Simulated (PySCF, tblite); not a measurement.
Isomers of C5H13O2P. Level: GFN2-xTB in tblite, geometry and Hessian alike; calculated harmonic values, unscaled, isolated species. This tight-binding method is rough: wavenumbers can miss measured ones by several per cent, in bad cases by 10 to 20. Modes of hydrogen on phosphorus can be 10 to 20 % off. One conformer each.

Electronic energies: PBE0-D3(BJ)/def2-SVP at its own geometries (PySCF, gas phase).

| SMILES | electronic energy, lowest = 0 (kcal/mol) |
| --- | --- |
| CC[P@H](=O)CCCO | 2.0 |
| COCCPCOC | 47.2 |
| CC[P@](C)(=O)COC | 9.8 |
| CCC[P@@](C)(=O)CO | 0.0 |

Task: How do GFN2-xTB zero-point energies change the relative energies?

Result: 
```json
{"SMILES": "CCC[P@@](C)(=O)CO", "ZPE (kcal/mol)": "109.8", "of it from modes above 1550 cm⁻¹": "56.2", "electronic (kcal/mol)": "0.0", "with ZPE, lowest = 0 (kcal/mol)": "0.0", "lowest mode (cm⁻¹)": "53", "rings": "0"}
{"SMILES": "CC[P@H](=O)CCCO", "ZPE (kcal/mol)": "110.3", "of it from modes above 1550 cm⁻¹": "54.9", "electronic (kcal/mol)": "2.0", "with ZPE, lowest = 0 (kcal/mol)": "2.5", "lowest mode (cm⁻¹)": "59", "rings": "0"}
{"SMILES": "CC[P@](C)(=O)COC", "ZPE (kcal/mol)": "109.1", "of it from modes above 1550 cm⁻¹": "55.2", "electronic (kcal/mol)": "9.8", "with ZPE, lowest = 0 (kcal/mol)": "9.1", "lowest mode (cm⁻¹)": "40", "rings": "0"}
{"SMILES": "COCCPCOC", "ZPE (kcal/mol)": "108.9", "of it from modes above 1550 cm⁻¹": "53.3", "electronic (kcal/mol)": "47.2", "with ZPE, lowest = 0 (kcal/mol)": "46.3", "lowest mode (cm⁻¹)": "43", "rings": "0"}
```

The zero-point energies span 1.4 kcal/mol, from `COCCPCOC` to `CC[P@H](=O)CCCO`. The order is unchanged.

Task: And how do the electronic energies of GFN2-xTB itself compare?

Result: `CCC[P@@](C)(=O)CO` 0.0; `CC[P@H](=O)CCCO` 0.0; `CC[P@](C)(=O)COC` 4.3; `COCCPCOC` 49.5 kcal/mol, lowest = 0. Against the energies above, taken from the same isomer `CCC[P@@](C)(=O)CO`, the largest difference is 5.5 kcal/mol. The two levels were optimised apart and needn't hold the same conformer.

Task: What do entropy and thermal enthalpy add at 298.15 K and 1 bar (rigid rotor, harmonic oscillator, one conformer each)?

Result: 
| SMILES | point group | symmetry number | S (cal/(mol K)) | H − H(0) (kcal/mol) | ZPE + H − H(0) − TS (kcal/mol) |
| --- | --- | --- | --- | --- | --- |
| CCC[P@@](C)(=O)CO | C1 | 1 | 105.3 | 7.82 | 86.2 |
| CC[P@H](=O)CCCO | C1 | 1 | 100.2 | 7.21 | 87.7 |
| CC[P@](C)(=O)COC | C1 | 1 | 106.4 | 7.96 | 85.4 |
| COCCPCOC | C1 | 1 | 104.3 | 7.53 | 85.4 |

Wall-clock times with 21 atoms in the input: PBE0-D3(BJ)/def2-SVP geometry optimisation in PySCF (4 runs), 2.6 to 4.9 min each. They ran on one thread of various Arm Neoverse and Intel Xeon processors. The times give a sense of scale. The hosts were shared with other jobs.
